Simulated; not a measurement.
Computed order of ionisation of tennessine. At each step one electron was removed from each of the four highest sub-shells of the ion before, moves of one valence electron (up to charge 6) and the configuration listed by NIST were tried, and the lowest configuration was kept. Level of theory: scalar-relativistic Kohn-Sham, PBE, spin-polarised, spherical densities, finite nucleus; Fermi nuclear charge, rms radius of each element as measured or else 0.836 A^(1/3) + 0.57 fm (a radial shooting solver on a logarithmic mesh with Libxc functionals). Open shells are filled with parallel spins first.

species,lowest configuration found,margin to the next tried (eV),IE (eV)
Ts,[Rn] 5f14 6d10 7s2 7p5,18.688,9.203
Ts+,[Rn] 5f14 6d10 7s2 7p4,19.628,16.333
Ts2+,[Rn] 5f14 6d10 7s2 7p3,20.713,26.367
Ts3+,[Rn] 5f14 6d10 7s2 7p2,19.526,34.918
Ts4+,[Rn] 5f14 6d10 7s2 7p1,21.127,43.770
Ts5+,[Rn] 5f14 6d10 7s2,22.942,77.843
Ts6+,[Rn] 5f14 6d10 7s1,10.550,91.033
Ts7+,[Rn] 5f14 6d10,11.110,116.88
Ts8+,[Rn] 5f14 6d9,75.159,133.43
Ts9+,[Rn] 5f14 6d8,76.508,150.34
Ts10+,[Rn] 5f14 6d7,77.904,167.57
Ts11+,[Rn] 5f14 6d6,79.342,185.09
Ts12+,[Rn] 5f14 6d5,80.812,208.43
Ts13+,[Rn] 5f14 6d4,76.739,227.14

Open shells are spherical and high-spin; term and fine-structure splittings are not resolved. Spin-orbit splitting is averaged out at the scalar-relativistic level.

Time and hardware: 15 timed runs behind this took 0.45 to 5.5 s of wall time each (median 0.48 s), on one thread (processor not recorded).
